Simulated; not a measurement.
Compare A (`CO[SiH2]CS`) with its isomer B (`CSC(O)[SiH3]`).

Isolated molecules relaxed with PBE0-D4/def2-TZVP; ΔE leaves out vibrations. CBS: MP2 limit from def2 TZ/QZ plus the TZ coupled-cluster correction, frozen cores. Functionals use def2-TZVPP. B3LYP here is the variant with VWN-RPA as its local correlation; programs differ in this. Each species was taken in one conformer, which may not be the lowest.

A:

```xyz
13

C    -0.316    2.126   -0.437
O     0.242    0.839   -0.307
Si   -0.342   -0.297    0.729
C     0.630   -1.851    0.390
S     0.516   -2.335   -1.353
H    -1.376    2.077   -0.712
H     0.222    2.655   -1.224
H    -0.222    2.698    0.493
H    -1.794   -0.521    0.490
H    -0.152    0.151    2.140
H     1.673   -1.757    0.701
H     0.190   -2.673    0.961
H     0.730   -1.114   -1.870
```

B:

Z-matrix (Å, degrees):
```
C
S 1 1.800
H 1 1.091 2 107.0
H 1 1.089 2 110.2 3 -118.5
H 1 1.091 2 111.1 3 118.9
C 2 1.782 1 100.6 3 176.9
Si 6 1.904 2 107.6 1 166.3
O 6 1.423 2 110.0 1 -71.0
H 6 1.100 2 107.4 1 49.1
H 7 1.485 6 110.6 2 -75.3
H 7 1.490 6 106.9 2 166.0
H 7 1.483 6 110.4 2 47.3
H 8 0.963 6 108.2 2 178.8
```

(1) Which is lower in electronic energy at CCSD(T)/CBS, and by how much? (Best estimate.)

(2) Give E(B) − E(A) in kJ/mol with PBE-D4, HF/def2-TZVPP, CCSD(T)/def2-TZVPP, MP2/def2-TZVPP, B2PLYP, PBE0-D4, B3LYP-D4. (An estimate is asked.)

Largest T1 diagnostic: 0.012.

Answers

(1) The calculation gave: A, by 142.1 kJ/mol.

(2) The program gave: PBE-D4 125.0, HF/def2-TZVPP 166.0, CCSD(T)/def2-TZVPP 144.2, MP2/def2-TZVPP 145.2, B2PLYP 146.2, PBE0-D4 134.3, B3LYP-D4 143.3. None reverses the order clearly.

In def2-TZVPP, CCSD(T) changes the Hartree–Fock value by −21.8 kJ/mol (the triples alone add −4.8 kJ/mol) and MP2 changes it by −20.8 kJ/mol. From PBE to PBE0 (25 % exact exchange), in def2-TZVPP and without D4, E(B) − E(A) moves by +9.1 kJ/mol.

Wall-clock times of runs on species here (13 atoms): PBE-D4/def2-TZVPP single point (2 runs), 2.6 to 3.1 s each; PBE0-D4/def2-TZVPP single point (2 runs), 3.2 to 3.9 s each; B3LYP-D4/def2-TZVPP single point (2 runs), 5.5 to 6.5 s each; PBE0-D4/def2-TZVP relaxation (2 runs), 29 to 36 s each; PBE0-D4/def2-TZVP vibrational analysis, 3.5 min; CCSD(T)/def2-TZVPP single point (2 runs), 3.7 to 4 min each. They ran on 4 threads of Arm Neoverse V2 (where recorded). Some hosts were shared, so the times are rough. The program was a development build.
